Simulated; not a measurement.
Reactions of C₂H₇AlS (`[CH3][AlH][CH2]S`).

Computed with an electronic-structure code on PBE0-D4/def2-TZVP structures; ΔE is electronic, products minus reactants. CCSD(T)/CBS adds triple-zeta CCSD(T) − MP2 to the extrapolated MP2 energy (def2 sets, frozen cores). This one scheme is used for every species. Functionals use def2-TZVPP. def2 core potentials past Kr. For Ge, Te outer-core shells are correlated without core-valence functions, which leaves a few kJ/mol of doubt a bond. Scalar relativity is left out up to krypton. Each species was taken in one conformer, which may not be the lowest. Close contacts that the SMILES don't draw, and that count in the energies: S···Al 2.50 Å in `[CH3][AlH][CH2]S`; Te···Al 2.86 Å in `[CH3][AlH][CH2][TeH]`.

| reaction | r2SCAN-D4 (kcal/mol) | ωB97X-V (kcal/mol) | HF/CBS(def2) (kcal/mol) | CCSD/CBS(def2) (kcal/mol) |
| --- | --- | --- | --- | --- |
| `[CH3][AlH][CH2]S` + H₂Te → `[CH3][AlH][TeH]` + CH₃SH | -24.6 | -25.4 | -31.2 | -27.4 |
| `[CH3][AlH][CH2]S` + `O[SiH3]` → `[CH3][AlH][O][SiH3]` + CH₃SH | -33.9 | -35.7 | -44.4 | -37.0 |
| `[CH3][AlH][CH2]S` + `CNCOC` → `CO[CH2][AlH][CH3]` + `CNCS` | 19.9 | 17.9 | 15.6 | 17.4 |
| `[CH3][AlH][CH2]S` + `F[SiH2]NC[SiH3]` → `[CH3][AlH][NH]C[SiH3]` + `F[SiH2]CS` | -2.2 | -3.1 | -6.2 | -3.9 |
| `[CH3][AlH][CH2]S` + `NBO` → `OBNCS` + `[CH3][AlH2]` | 24.3 | 21.0 | 19.3 | 22.4 |
| `[CH3][AlH][CH2]S` + H₂ → `[CH3][AlH][CH3]` + H₂S | -11.2 | -13.5 | -21.3 | -14.9 |
| `[CH3][AlH][CH2]S` + `BO` → `B[O][AlH][CH3]` + CH₃SH | -28.4 | -30.0 | -38.6 | -31.2 |
| `[CH3][AlH][CH2]S` + H₂Te → `[CH3][AlH][CH2][TeH]` + H₂S | -5.0 | -4.4 | -4.7 | -7.7 |
| `[CH3][AlH][CH2]S` + `[SH][GeH3]` → `[CH3][AlH][S][GeH3]` + CH₃SH | -25.3 | -26.4 | -30.4 | -27.5 |
| `[CH3][AlH][CH2]S` + CH₃OH → `COCS` + `[CH3][AlH2]` | 20.6 | 18.0 | 14.6 | 19.9 |

Question: Give the CCSD(T)/CBS values in the same order. (An estimate is asked.)

Answer: The calculation gave: -26.6, -35.5, 18.1, -3.3, 22.7, -12.9, -29.7, -8.1, -26.9, 20.5 kcal/mol.

Largest T1 diagnostic: 0.014, for `BO`.

Wall-clock times of runs on species here (2 to 15 atoms): PBE0-D4/def2-TZVPP single point (25 runs), 0.05 to 6 s each; wB97X-V/def2-TZVPP single point (25 runs), 0.15 to 14 s each; PBE0-D4/def2-TZVP relaxation (25 runs), 0.15 s to 2.1 min each; PBE0-D4/def2-TZVP vibrational analysis (21 runs), 0.15 s to 3.9 min each. They ran on 2 to 4 threads of various AMD EPYC, Arm Neoverse and Intel Xeon processors (where recorded). Some hosts were shared, and the program was a development build.
